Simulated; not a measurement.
Species: Cn I. Configuration: [Rn] 5f14 6d10 7s2 (a chosen configuration; the ground configuration is not known). All-electron calculation, Dirac Kohn-Sham, BLYP, spin-unpolarised, spherical densities, finite nucleus; Fermi nuclear charge, rms radius 6.07 fm (estimated from 0.836 A^(1/3) + 0.57 fm). Program: a radial shooting solver on a logarithmic mesh with Libxc functionals.

Unscreened Slater integrals over Kohn-Sham orbitals (cm^-1). Large and small components are both included.

| integral | value |
|---|---|
| F0(6d5/2,6d5/2) | 108970 |
| F2(6d5/2,6d5/2) | 56572 |
| F4(6d5/2,6d5/2) | 37439 |
| F0(6d5/2,7s1/2) | 89947 |
| G2(6d5/2,7s1/2) | 33464 |
| F0(6d5/2,6d3/2) | 113800 |
| F2(6d5/2,6d3/2) | 59100 |
| G2(6d5/2,6d3/2) | 58715 |
| G4(6d5/2,6d3/2) | 39013 |
| F0(6d5/2,6p3/2) | 127170 |
| F2(6d5/2,6p3/2) | 61567 |
| G1(6d5/2,6p3/2) | 70112 |
| G3(6d5/2,6p3/2) | 43872 |
| F0(7s1/2,7s1/2) | 80076 |
| F0(7s1/2,6d3/2) | 92319 |
| G2(7s1/2,6d3/2) | 29518 |
| F0(7s1/2,6p3/2) | 97963 |
| G1(7s1/2,6p3/2) | 13720 |
| F0(6d3/2,6d3/2) | 119340 |
| F2(6d3/2,6d3/2) | 62615 |
| F0(6d3/2,6p3/2) | 135160 |
| F2(6d3/2,6p3/2) | 68404 |
| G1(6d3/2,6p3/2) | 82234 |
| G3(6d3/2,6p3/2) | 51421 |
| F0(6p3/2,6p3/2) | 160250 |
| F2(6p3/2,6p3/2) | 87680 |

Timing: the calculation behind this needed 0.22 s (wall time) on one thread (processor not recorded).
